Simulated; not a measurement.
Born–Oppenheimer molecular dynamics of C2HTe (4 atoms, charge 0, multiplicity 2). It starts from a relaxed structure.

Computed with UKS PBE0-D4/def2-SVP.

```yaml
ensemble: NVE (velocity Verlet)
time_step: 0.25 fs
steps_asked: 100
starting_velocities_drawn_for: 300 K
masses: H 10 u
seed: 185222
```

Frames 0.5 fs apart, positions in Å, forces in eV/Å.

Velocities at 7.5 fs (Å/ps):

```
C 2.20 -2.17 2.86
C -2.50 -1.45 0.79
Te -0.62 0.33 -0.25
H 8.26 0.09 -1.21
```

```xyz
4
Properties=species:S:1:pos:R:3:forces:R:3 time_fs=7.5 energy_less_start_eV=0.021 T=218
C -0.528 -0.587 0.912 -0.15 0.19 -0.24
C -0.364 0.174 -0.146 0.11 0.27 -0.27
Te 1.624 -0.479 0.196 0.17 -0.08 0.05
H -0.674 0.867 -0.946 -0.12 -0.38 0.47
4
Properties=species:S:1:pos:R:3:forces:R:3 time_fs=8.0 energy_less_start_eV=0.023 T=211
C -0.527 -0.588 0.914 -0.16 0.22 -0.28
C -0.365 0.174 -0.146 0.13 0.23 -0.23
Te 1.623 -0.479 0.196 0.17 -0.08 0.05
H -0.669 0.867 -0.947 -0.14 -0.37 0.46
4
Properties=species:S:1:pos:R:3:forces:R:3 time_fs=8.5 energy_less_start_eV=0.025 T=203
C -0.526 -0.589 0.915 -0.16 0.25 -0.33
C -0.366 0.173 -0.146 0.15 0.20 -0.18
Te 1.623 -0.478 0.196 0.18 -0.09 0.05
H -0.665 0.867 -0.947 -0.16 -0.36 0.45
4
Properties=species:S:1:pos:R:3:forces:R:3 time_fs=9.0 energy_less_start_eV=0.027 T=195
C -0.525 -0.590 0.916 -0.17 0.28 -0.37
C -0.367 0.172 -0.145 0.17 0.16 -0.13
Te 1.623 -0.478 0.196 0.18 -0.09 0.05
H -0.661 0.867 -0.948 -0.18 -0.35 0.44
4
Properties=species:S:1:pos:R:3:forces:R:3 time_fs=9.5 energy_less_start_eV=0.029 T=187
C -0.524 -0.591 0.917 -0.17 0.31 -0.41
C -0.369 0.172 -0.145 0.19 0.12 -0.07
Te 1.623 -0.478 0.196 0.19 -0.09 0.05
H -0.657 0.867 -0.948 -0.21 -0.34 0.43
4
Properties=species:S:1:pos:R:3:forces:R:3 time_fs=10.0 energy_less_start_eV=0.031 T=179
C -0.523 -0.591 0.919 -0.18 0.34 -0.44
C -0.370 0.171 -0.145 0.21 0.08 -0.02
Te 1.622 -0.478 0.195 0.20 -0.09 0.05
H -0.653 0.866 -0.948 -0.23 -0.32 0.41
4
Properties=species:S:1:pos:R:3:forces:R:3 time_fs=10.5 energy_less_start_eV=0.033 T=171
C -0.522 -0.592 0.920 -0.18 0.36 -0.47
C -0.371 0.171 -0.145 0.24 0.04 0.03
Te 1.622 -0.478 0.195 0.20 -0.10 0.06
H -0.649 0.866 -0.948 -0.25 -0.30 0.39
4
Properties=species:S:1:pos:R:3:forces:R:3 time_fs=11.0 energy_less_start_eV=0.036 T=163
C -0.522 -0.593 0.921 -0.19 0.38 -0.50
C -0.372 0.170 -0.144 0.26 0.00 0.08
Te 1.622 -0.478 0.195 0.21 -0.10 0.06
H -0.646 0.865 -0.948 -0.28 -0.28 0.36
4
Properties=species:S:1:pos:R:3:forces:R:3 time_fs=11.5 energy_less_start_eV=0.038 T=155
C -0.521 -0.594 0.921 -0.20 0.40 -0.52
C -0.373 0.170 -0.144 0.28 -0.04 0.12
Te 1.621 -0.478 0.195 0.22 -0.10 0.06
H -0.642 0.865 -0.948 -0.30 -0.26 0.34
4
Properties=species:S:1:pos:R:3:forces:R:3 time_fs=12.0 energy_less_start_eV=0.040 T=147
C -0.520 -0.594 0.922 -0.20 0.41 -0.53
C -0.374 0.169 -0.144 0.30 -0.07 0.16
Te 1.621 -0.477 0.195 0.22 -0.11 0.06
H -0.638 0.864 -0.948 -0.32 -0.23 0.31
4
Properties=species:S:1:pos:R:3:forces:R:3 time_fs=12.5 energy_less_start_eV=0.041 T=140
C -0.519 -0.595 0.923 -0.21 0.41 -0.54
C -0.375 0.169 -0.144 0.32 -0.09 0.19
Te 1.621 -0.477 0.195 0.23 -0.11 0.06
H -0.635 0.864 -0.947 -0.34 -0.21 0.28
4
Properties=species:S:1:pos:R:3:forces:R:3 time_fs=13.0 energy_less_start_eV=0.043 T=133
C -0.518 -0.595 0.923 -0.22 0.41 -0.54
C -0.375 0.168 -0.143 0.34 -0.11 0.22
Te 1.621 -0.477 0.195 0.24 -0.12 0.07
H -0.631 0.863 -0.947 -0.37 -0.18 0.26
```

Of the whole run (25 fs, mean temperature of the second half 73 K): The conserved energy stayed within 0.0018 meV per atom of its start (net change 0.0018 meV per atom), so the integration is sound. A run of 0.025 ps of so small a system gives no equilibrium averages.

The run took 5.2 min on 1 thread of Arm Neoverse V1, on a shared host, peak memory 0.15 GiB.
